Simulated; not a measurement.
Dy XLIV, 23 electrons, occupied as [Ar] 3d4.75 4p0.25 (fractional occupations, a model configuration).

Calculated with a radial shooting solver on a logarithmic mesh with Libxc functionals: Dirac Kohn-Sham, revPBE, spin-unpolarised, spherical densities, finite nucleus; open shells fill j = l - 1/2 first; Fermi nuclear charge, rms radius 5.2218 fm.

Energy parts (Ry):
| part | energy |
|---|---|
| total | -21397.3418 |
| kinetic | 23722.3065 |
| electron-nucleus | -48335.1971 |
| Hartree | 3574.2326 |
| exchange-correlation | -358.6838 |

Orbitals (lengths in bohr, moments of r in powers of bohr; r(90%) holds 90 % of the orbital's charge):
| orbital | occ. | eigenvalue (Ry) | <r> | r(90%) | <1/r> |
|---|---|---|---|---|---|
| 1s1/2 | 2 | -4115.260 | 0.02112 | 0.0382 | 74.56 |
| 2s1/2 | 2 | -827.8332 | 0.08874 | 0.138 | 17.96 |
| 2p1/2 | 2 | -797.0571 | 0.07396 | 0.122 | 17.91 |
| 2p3/2 | 4 | -737.6518 | 0.08089 | 0.131 | 15.70 |
| 3s1/2 | 2 | -299.1837 | 0.2231 | 0.326 | 6.916 |
| 3p1/2 | 2 | -286.6936 | 0.2116 | 0.316 | 6.840 |
| 3p3/2 | 4 | -272.7645 | 0.2230 | 0.331 | 6.269 |
| 3d3/2 | 4 | -253.0892 | 0.1939 | 0.298 | 6.146 |
| 3d5/2 | 0.75 | -249.8903 | 0.1974 | 0.302 | 6.005 |
| 4s1/2 | 0 | -151.1252 | 0.4332 | 0.611 | 3.490 |
| 4p1/2 | 0.25 | -145.7796 | 0.4271 | 0.609 | 3.441 |
| 4p3/2 | 0 | -140.8392 | 0.4427 | 0.630 | 3.236 |
| 4d3/2 | 0 | -132.7373 | 0.4232 | 0.614 | 3.154 |
| 4d5/2 | 0 | -131.5877 | 0.4277 | 0.620 | 3.103 |
| 4f5/2 | 0 | -123.4645 | 0.3834 | 0.561 | 2.968 |
| 4f7/2 | 0 | -123.0851 | 0.3853 | 0.563 | 2.949 |
| 5p1/2 | 0 | -88.63802 | 0.7094 | 0.989 | 2.096 |
| 5p3/2 | 0 | -86.26833 | 0.7292 | 1.02 | 1.998 |

The highest occupied level is 4p1/2 at -1983.4 eV. The configuration is held as typed, so some empty levels lie below it. The electron density at the nucleus is 7.387e+05 e/bohr^3. Summed over all electrons, <r^2> = 0.7730 bohr^2, which gives a Langevin (diamagnetic) susceptibility term of -0.612 x 10^-6 cm^3/mol.

Run on one thread of a shared host, so times are rough (Arm Neoverse V2): 0.08 s of CPU time, 0.08 s wall, 13 iterations on 2189 mesh points.
